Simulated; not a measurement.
Results of a calculation; reference values are marked as such.
Question: Spin polarisation of the 4f7 shell in neutral gadolinium. Start: [Xe] 4f(up 3.5, down 3.5) 5d(up 0.5, down 0.5) 6s2; electrons of 4f are moved from spin down to spin up, other shells keep equal spins. Code: a radial shooting solver on a logarithmic mesh with Libxc functionals. Model: scalar-relativistic Kohn-Sham, PBE, spin-polarised, spherical densities, finite nucleus; Fermi nuclear charge, rms radius of each element as measured or else 0.836 A^(1/3) + 0.57 fm. Estimate the energy gained and the exchange splitting at a moment of 7 Bohr magnetons.

Answer: At moment 7 the spin-polarisation energy is -9.357 eV and the 4f exchange splitting 5.326 eV, that is 0.761 eV per Bohr magneton; E = -I m^2/4 would give I = 0.764 eV.

Cost: of two timed runs behind this, the shorter took 0.48 s of wall time and the longer 0.51 s, on one thread (processor not recorded).
